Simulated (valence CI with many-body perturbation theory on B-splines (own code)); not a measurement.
# E1 transitions of Es XCIV

Method: configuration interaction combined with many-body perturbation theory (CI+MBPT): four valence electrons over a frozen Dirac-Fock core [He], a basis of 11 s, 11 p, 9 d, 7 f, 5 g, 2 h, 1 i functions for each j, with the one-electron correlation potential Σ1 (screened to all orders), the two-electron term Σ2, the three-electron term Σ3, Breit, model QED; selected single and double excitations, second order for the rest (own B-spline code, finite nucleus).

The last digits are not significant, and no measured levels were compared; by estimate large intervals hold to a few tenths of a per cent, small ones and those within an open d or f shell to about a per cent. Among the levels kept, up to 390 cm⁻¹ of a level comes from second order outside the variational space, and about a tenth of that is noise between levels of different J, which matters for small intervals.

Lines 51 to 100 of 175 in falling wavelength, among levels below 237880 × 10³ cm⁻¹, chosen from the strongest by gf and those to the six lowest levels. Wavelengths and rates use the calculated energies. Electric multipoles are in the length gauge, E1 and E2 with the static RPA response of the core. Weak lines are less certain than strong ones. Lines between different terms over intervals too small for the method are left out, as are lines whose strength nearly cancels. The highest levels of a list are the least certain.

Levels are named by their leading jj configuration (3d3/2^4 stands for four electrons in 3d with j = 3/2), which in mixed levels can hold well under half, so a name can repeat and another be missing. Letters in brackets count levels of one name in rising energy.

```tsv
λ vac (nm)	Upper	Lower	A (s⁻¹)	log gf	Branch %
0.1952	(2p1/2 2p3/2^3) J=2	(2s 2p1/2 2p3/2^2) J=1 [b]	8.04e+13	-0.64	12.9
0.1949	(2p1/2 2p3/2^3) J=2	(2s 2p1/2 2p3/2^2) J=2 [b]	3.77e+14	0.03	60.7
0.1949	(2p1/2^2 2p3/2 3s) J=1	(2s 2p1/2^2 3s) J=0	1.44e+14	-0.61	9.6
0.1949	(2p1/2 2p3/2^3) J=2	(2s 2p1/2 2p3/2^2) J=1 [a]	5.78e+13	-0.78	9.3
0.1946	(2s 2p3/2^3) J=1	(2s^2 2p3/2^2) J=0	1.35e+14	-0.64	26.8
0.1945	(2p3/2^4) J=0	(2s 2p3/2^3) J=1	8.33e+14	-0.33	99.5
0.1941	(2s 2p1/2 2p3/2 3p1/2) J=1 [b]	(2s^2 2p1/2 3p1/2) J=1	2.85e+14	-0.32	13.7
0.1941	(2s 2p1/2 2p3/2 3p1/2) J=2 [c]	(2s^2 2p1/2 3p1/2) J=1	2.62e+14	-0.13	19.7
0.1941	(2s 2p1/2 2p3/2 3p1/2) J=0	(2s^2 2p1/2 3p1/2) J=1	2.91e+14	-0.79	12.8
0.1941	(2s 2p1/2 2p3/2 3s) J=1 [b]	(2s^2 2p1/2 3s) J=1	2.09e+14	-0.45	11.9
0.1940	(2s 2p1/2 2p3/2 3p1/2) J=1 [c]	(2s^2 2p1/2 3p1/2) J=0	2.77e+14	-0.33	17.0
0.1940	(2p1/2^2 2p3/2 3p1/2) J=1	(2s 2p1/2^2 3p1/2) J=0	1.39e+14	-0.63	4.3
0.1940	(2s 2p1/2 2p3/2 3s) J=0	(2s^2 2p1/2 3s) J=1	2.90e+14	-0.79	16.1
0.1939	(2p1/2^2 2p3/2 3p1/2) J=2	(2s 2p1/2^2 3p1/2) J=1	2.05e+14	-0.24	6.4
0.1937	(2s 2p1/2 2p3/2^2) J=0	(2s^2 2p1/2 2p3/2) J=1	2.13e+14	-0.92	99.6
0.1936	(2s 2p1/2 2p3/2 3s) J=2 [c]	(2s^2 2p1/2 3s) J=1	2.55e+14	-0.14	26.3
0.1935	(2s 2p1/2^2 2p3/2) J=1	(2s^2 2p1/2^2) J=0	2.79e+14	-0.33	100.0
0.1934	(2s 2p1/2 2p3/2 3s) J=1 [c]	(2s^2 2p1/2 3s) J=0	1.90e+14	-0.49	21.8
0.1933	(2p1/2^2 2p3/2 3s) J=2	(2s 2p1/2^2 3s) J=1	2.03e+14	-0.25	26.6
0.1931	(2s 2p1/2 2p3/2^2) J=1 [a]	(2s^2 2p1/2 2p3/2) J=2	4.38e+13	-1.13	10.3
0.1931	(2s 2p1/2 2p3/2^2) J=2 [b]	(2s^2 2p1/2 2p3/2) J=2	3.86e+14	0.03	92.3
0.1928	(2s 2p1/2 2p3/2^2) J=1 [b]	(2s^2 2p1/2 2p3/2) J=2	2.14e+14	-0.45	94.7
0.1928	(2p1/2^2 2p3/2^2) J=0	(2s 2p1/2^2 2p3/2) J=1	4.28e+14	-0.62	99.9
0.1927	(2s 2p1/2 2p3/2^2) J=1 [a]	(2s^2 2p1/2 2p3/2) J=1	3.78e+14	-0.20	89.2
0.1926	(2s 2p1/2 2p3/2^2) J=2 [b]	(2s^2 2p1/2 2p3/2) J=1	3.18e+13	-1.05	7.6
0.1924	(2s 2p1/2 2p3/2^2) J=1 [b]	(2s^2 2p1/2 2p3/2) J=1	1.10e+13	-1.74	4.9
0.1918	(2p1/2^2 2p3/2^2) J=2	(2s 2p1/2^2 2p3/2) J=2	2.10e+14	-0.24	51.4
0.1916	(2s 2p3/2^3) J=1	(2s^2 2p3/2^2) J=2	3.63e+14	-0.22	72.2
0.1904	(2p1/2 2p3/2^3) J=2	(2s 2p1/2 2p3/2^2) J=3	1.04e+14	-0.55	16.7
0.1895	(2p1/2 2p3/2^3) J=1	(2s 2p1/2 2p3/2^2) J=2 [a]	1.27e+14	-0.69	20.1
0.1697	(2s 2p1/2^2 4p1/2) J=1	(2s 2p1/2^2 3s) J=0	1.11e+14	-0.84	8.7
0.1683	(2s^2 2p1/2 4p1/2) J=1	(2s^2 2p1/2 3s) J=1	2.26e+14	-0.54	49.7
0.1683	(2s 2p1/2^2 4p1/2) J=0	(2s 2p1/2^2 3s) J=1	3.43e+14	-0.84	74.5
0.1682	(2s 2p1/2^2 4p1/2) J=1	(2s 2p1/2^2 3s) J=1	2.27e+14	-0.54	17.9
0.08106	(2s^2 2p1/2 3p1/2) J=0	(2s 2p1/2^2 2p3/2) J=1	1.49e+13	-2.83	46.2
0.07979	(2s 2p1/2^2 3s) J=1	(2s 2p1/2^2 2p3/2) J=1	1.79e+14	-1.29	16.1
0.07967	(2s 2p1/2 2p3/2 3s) J=2 [b]	(2s 2p1/2 2p3/2^2) J=1 [b]	3.77e+14	-0.75	26.4
0.07945	(2s 2p1/2^2 3s) J=0	(2s 2p1/2^2 2p3/2) J=1	1.06e+15	-1.00	100.0
0.07937	(2p1/2^2 2p3/2 3s) J=2	(2p1/2^2 2p3/2^2) J=2	5.57e+14	-0.58	73.2
0.07930	(2p1/2^2 2p3/2 3s) J=1	(2p1/2^2 2p3/2^2) J=2	9.21e+14	-0.58	61.3
0.07918	(2s 2p1/2 2p3/2 3s) J=1 [b]	(2s 2p1/2 2p3/2^2) J=2 [b]	7.74e+14	-0.66	44.2
0.07910	(2s 2p1/2^2 3s) J=1	(2s 2p1/2^2 2p3/2) J=2	9.34e+14	-0.58	83.9
0.07910	(2s 2p1/2 2p3/2 3s) J=2 [c]	(2s 2p1/2 2p3/2^2) J=2 [b]	4.26e+14	-0.70	43.8
0.07909	(2s 2p1/2 2p3/2 3s) J=3	(2s 2p1/2 2p3/2^2) J=3	5.00e+14	-0.48	65.1
0.07907	(2s 2p1/2 2p3/2 3s) J=2 [a]	(2s 2p1/2 2p3/2^2) J=2 [a]	4.99e+14	-0.63	73.5
0.07901	(2s^2 2p1/2 3s) J=1	(2s^2 2p1/2 2p3/2) J=2	9.23e+14	-0.59	71.7
0.07895	(2s^2 2p1/2 3s) J=0	(2s^2 2p1/2 2p3/2) J=1	1.11e+15	-0.98	100.0
0.07894	(2s^2 2p1/2 3s) J=1	(2s^2 2p1/2 2p3/2) J=1	1.83e+14	-1.29	14.2
0.07887	(2s 2p1/2 2p3/2 3s) J=2 [b]	(2s 2p1/2 2p3/2^2) J=3	7.74e+14	-0.44	54.2
0.07884	(2s 2p1/2 2p3/2 3s) J=1 [a]	(2s 2p1/2 2p3/2^2) J=2 [a]	8.43e+14	-0.63	57.3
```

Time and hardware: the run behind this took 3.3 min (wall time) on one thread of Arm Neoverse V2. The host was shared with other jobs, which can slow a run.
